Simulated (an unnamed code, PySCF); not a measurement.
C3H4BrF. Atoms are numbered in the order given.

```xyz
9

F     -1.5258     1.0419     0.0000
C     -0.2059     0.7464     0.0000
Br     0.0845    -1.1677     0.0000
C      0.7036     1.6381     0.7653
C      0.7036     1.6381    -0.7653
H      1.5557     1.1958     1.2859
H      0.2281     2.4824     1.2725
H      1.5557     1.1958    -1.2859
H      0.2281     2.4824    -1.2725
```

Coordinates come from a B3LYP-D3(BJ)/def2-SVP optimisation.

Vertical ionisation energy (IE) and electron affinity (EA) in eV. Rows of orbital energies are one-electron estimates. Where ΔSCF, EOM or ADC give a negative EA the extra electron is unbound and the value depends on the basis.

```json
[
 {"level": "−ε(HOMO), −ε(LUMO), PBE0/def2-TZVP (PySCF)", "IE": "7.81", "EA": "0.33"},
 {"level": "−ε(HOMO), −ε(LUMO), PBE/def2-TZVP (PySCF)", "IE": "6.49", "EA": "1.35"},
 {"level": "ΔSCF, PBE0/def2-SVPD (unnamed code), final states of multiplicity 2 and 2", "IE": "10.10", "EA": "-1.04"},
 {"level": "ΔSCF, PBE/def2-SVPD (unnamed code), final states of multiplicity 2 and 2", "IE": "9.74", "EA": "-0.90"}
]
```

Problem. What vertical singlet–triplet gap does ΔSCF give with PBE0/def2-SVPD (unnamed code) and with PBE/def2-SVPD (unnamed code)? (An estimate is asked for; the answer gives what the named calculation found.)

Solution. 5.16 and 4.88 eV (triplet above singlet where positive).
